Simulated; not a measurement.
Tl, configuration [Hg] 6p1 (the NIST ground configuration). Method: scalar-relativistic Kohn-Sham, PBE, spin-polarised, spherical densities, point nucleus; open shells are filled with parallel spins first (spin-orbit coupling, left out, can overturn this in heavy ions); computed with a radial shooting solver on a logarithmic mesh with Libxc functionals.

Radial electron density D(r) = 4 pi r^2 rho(r):

r (bohr)   D(r) (e/bohr)   spin D(r)
0.0008552          9.353  -0.0000200
0.0009955          11.68  -0.0000248
0.001168           14.69  -0.0000309
0.001371           18.39  -0.0000382
0.001609           22.88  -0.0000467
0.001873           27.99  -0.0000558
0.002198           34.34  -0.0000663
0.002579           41.74  -0.0000771
0.003027           50.19  -0.0000869
0.003524           59.09  -0.0000934
0.004135           69.19  -0.0000942
0.004853           79.63  -0.0000835
0.005695           89.86  -0.0000537
0.00663            98.71  0.00000228
0.00778            106.3    0.000105
0.00913            111.3    0.000271
0.01071            113.0    0.000525
0.01247            111.7    0.000868
0.01464            107.8     0.00136
0.01718            103.1     0.00198
0.02016            100.1     0.00270
0.02365            101.6     0.00345
0.02754            108.7     0.00403
0.03232            121.9     0.00427
0.03792            137.5     0.00387
0.0445             149.8     0.00264
0.05181            153.0    0.000768
0.0608             145.6    -0.00142
0.07135            131.6    -0.00282
0.08372            120.7    -0.00237
0.09747            121.1   0.0000932
0.1144             132.2     0.00367
0.1342             142.5     0.00577
0.1575             137.7     0.00442
0.1834             116.8     0.00100
0.2152             91.17   -0.000745
0.2525             79.70     0.00247
0.2963             85.86     0.00775
0.345              94.41     0.00821
0.4049             90.27     0.00216
0.4751             71.05    -0.00182
0.5575             48.41     0.00658
0.6543             33.16      0.0235
0.7617             26.72      0.0302
0.8939             23.58      0.0133
1.049              19.94     -0.0180
1.231              15.12     -0.0316
1.433              10.61    -0.00189
1.682              6.910      0.0764
1.973              4.400       0.179
2.316              2.773       0.269
2.696              1.755       0.316
3.164              1.047       0.313
3.713             0.5974       0.266
4.357             0.3248       0.197
5.072             0.1735       0.130
5.952            0.08458      0.0736
6.985            0.03788      0.0358
8.197            0.01486      0.0146
9.543           0.005111     0.00508
11.2            0.001303     0.00130
13.14          0.0002481    0.000248

D(r) has 4 maxima, at r = 0.0108, 0.0506, 0.140, 0.359 bohr, and minima at 0.0210, 0.0900, 0.255 bohr, inside which lie 1.88, 11.00, 29.96 electrons.

Timing: the run behind this needed 0.29 s (wall time) on one thread (processor not recorded).
